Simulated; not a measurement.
The numbers below are computed, except where a source is named.
The dubnium ion Db+ inside a hard spherical wall (all orbitals vanish at R), configuration held at [Rn] 5f14 6d2 7s2 and not refilled when levels cross. Code: a radial shooting solver on a logarithmic mesh with Libxc functionals. Model: scalar-relativistic Kohn-Sham, PBE, spin-polarised, spherical densities, finite nucleus; open shells are filled with parallel spins first (spin-orbit coupling, left out, can overturn this in heavy ions); Fermi nuclear charge, rms radius 5.96 fm (estimated from 0.836 A^(1/3) + 0.57 fm). Eigenvalues in eV for spin up, with the zero of energy where the potential of the charges vanishes at infinity; a dash marks a level that is unbound or too diffuse for the functional's potential to be trusted. A positive occupied level is held by the wall or, in an anion where self-interaction has pushed it up, behind a barrier. The pressure on the wall is -dE/dV.

R (bohr)	E (hartree)	kinetic (hartree)	e(6p)	e(5f)	e(7s)	e(6d)	e(7p, empty)	e(7d, empty)	pressure (GPa)
free	-39448.0030	49649.963	-45.929	-32.336	-13.815	-11.150	-6.870	-	0
20	-39448.0030	49649.963	-45.929	-32.336	-13.815	-11.150	-6.870	-	< 0.0001
8	-39448.0020	49649.977	-45.874	-32.280	-13.771	-11.102	-6.654	-0.053	0.0614
7	-39447.9979	49650.019	-45.729	-32.128	-13.645	-10.973	-6.250	1.677	0.381
6	-39447.9792	49650.177	-45.278	-31.651	-13.206	-10.559	-5.137	5.076	2.33
3.5	-39446.9812	49655.298	-38.156	-23.671	-0.117	-1.852	18.328	46.742	317
2.5	-39441.6672	49679.122	-20.696	-4.875	47.774	24.098	87.356	139.23	4950
2	-39428.2647	49733.853	12.342	24.548	138.35	71.668	202.48	277.57	28600
1.5	-39369.8626	49948.988	132.85	106.38	426.09	231.15	541.12	655.91	250000

Time and hardware: 9 timed runs behind this took 0.41 to 0.51 s of wall time each (median 0.47 s), on one thread (processor not recorded).
